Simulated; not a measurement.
Abridged output of a molecular run:

```
Functional definition: HF
1598 factors; integrals over basis functions are off by at most 1.1e-3 eV
mean field evaluation 1: about -24372.6441 eV, gradient 4.7e1 eV
mean field evaluation 2: about -24372.9182 eV, gradient 4.8e1 eV
mean field evaluation 4: about -24377.8035 eV, gradient 4.2e0 eV
mean field evaluation 8: about -24377.8767 eV, gradient 3.2e-1 eV
mean field -24377.87709781 eV, -895.8704594260 hartree, gradient 2.0e-6 eV, S^2 0.000000; 0 other end points of the search recorded, 0 dependent functions left out
14 core orbitals not correlated: weight in the atoms' cores, before any rotation towards them, 1.000 or more for the frozen orbitals, at most 0.000 for the correlated occupied ones
reference -24377.87709781 eV, -895.8704594260 hartree; 16, 16 occupied and 234, 234 virtual orbitals, 1598 factors
second order -26.11741389 eV of doubles, -0.00000000 eV of singles
cycle   1  -26.44393125 eV  change   -3.3e-1 eV  update   1.1e-1
cycle   2  -27.06132171 eV  change   -6.2e-1 eV  update   3.3e-2
cycle   3  -27.20481372 eV  change   -1.4e-1 eV  update   1.8e-2
cycle   4  -27.19013640 eV  change    1.5e-2 eV  update   4.7e-3
cycle   5  -27.18722341 eV  change    2.9e-3 eV  update   2.4e-3
cycle   6  -27.18846516 eV  change   -1.2e-3 eV  update   7.9e-4
cycle   7  -27.18814608 eV  change    3.2e-4 eV  update   3.3e-4
cycle   8  -27.18800787 eV  change    1.4e-4 eV  update   1.2e-4
cycle   9  -27.18806994 eV  change   -6.2e-5 eV  update   4.6e-5
cycle  10  -27.18807771 eV  change   -7.8e-6 eV  update   1.6e-5
perturbative correction -1.16128012 eV, -0.0426762574 hartree
Total energy: -24406.22645564 eV, -896.9122791103 hartree
```

Its atoms:

Z-matrix (Å, degrees):
```
B
N 1 1.421
Al 1 2.593 2 41.2
O 1 1.362 2 120.2 3 -0.0
Cl 1 1.773 2 122.6 3 -180.0
H 2 1.005 1 118.7 3 -180.0
C 3 1.974 1 61.3 2 -180.0
H 3 1.578 1 160.7 2 0.0
H 7 1.095 3 115.7 1 -117.5
H 7 1.095 3 115.7 1 117.5
```

Problem. Which basis set was used?
A. cc-pV(D+d)Z
B. cc-pV(Q+d)Z
C. def2-SVP
D. def2-TZVPP

Solution. D. It gives 264 functions.

Problem. Write the keys of the input that set method, charge and spin (a neutral closed shell needs none for the last two).

Solution. 
```yaml
correlation: {method: ccsd_t}
```

Wall times of runs on this molecule (10 atoms): CCSD(T)/def2-SVP single point, 5.5 s; CCSD(T)/def2-TZVPP single point, 2.9 min. They ran on 4 threads of Arm Neoverse V2. The hosts were shared with other jobs. The program was a development build.
